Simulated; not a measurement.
Values are calculated unless marked as measured or tabulated.
All-electron atom: Pu38+ in [Kr] 4d10 4f10.

Code: a radial shooting solver on a logarithmic mesh with Libxc functionals. Model: Dirac Kohn-Sham, LB94 model potential, spin-unpolarised, spherical densities, finite nucleus; open shells fill j = l - 1/2 first; Fermi nuclear charge, rms radius 5.8948 fm.

Energy parts (hartree):
| part | energy |
|---|---|
| kinetic | 35957.0001 |
| electron-nucleus | -72122.1010 |
| Hartree | 7719.9831 |
(The LB94 potential has no energy functional, so no total or exchange-correlation energy is given.)

Orbitals (lengths in bohr, moments of r in powers of bohr):
| orbital | occ. | eigenvalue (hartree) | <r> | small-component weight |
|---|---|---|---|---|
| 1s1/2 | 2 | -4544.290 | 0.01321 | 1.34e-01 |
| 2s1/2 | 2 | -898.2044 | 0.05459 | 3.18e-02 |
| 2p1/2 | 2 | -870.3337 | 0.04400 | 3.20e-02 |
| 2p3/2 | 4 | -712.4816 | 0.05451 | 2.68e-02 |
| 3s1/2 | 2 | -265.9426 | 0.1419 | 1.10e-02 |
| 3p1/2 | 2 | -252.9285 | 0.1330 | 1.10e-02 |
| 3p3/2 | 4 | -216.1593 | 0.1516 | 9.46e-03 |
| 3d3/2 | 4 | -195.2129 | 0.1305 | 9.35e-03 |
| 3d5/2 | 6 | -187.8124 | 0.1359 | 8.98e-03 |
| 4s1/2 | 2 | -103.0921 | 0.3025 | 4.20e-03 |
| 4p1/2 | 2 | -97.13866 | 0.2991 | 4.13e-03 |
| 4p3/2 | 4 | -86.86894 | 0.3326 | 3.56e-03 |
| 4d3/2 | 4 | -77.29218 | 0.3244 | 3.39e-03 |
| 4d5/2 | 6 | -75.33799 | 0.3338 | 3.26e-03 |
| 4f5/2 | 6 | -63.02599 | 0.3106 | 2.97e-03 |
| 4f7/2 | 4 | -62.46452 | 0.3149 | 2.92e-03 |

The highest occupied level is 4f7/2 at -1699.7 eV. The electron density at the nucleus is 7.237e+06 e/bohr^3. Summed over all electrons, <r^2> = 3.711 bohr^2, which gives a Langevin (diamagnetic) susceptibility term of -2.94 x 10^-6 cm^3/mol.

Cost: the run behind this needed 0.12 s on one thread (processor not recorded).
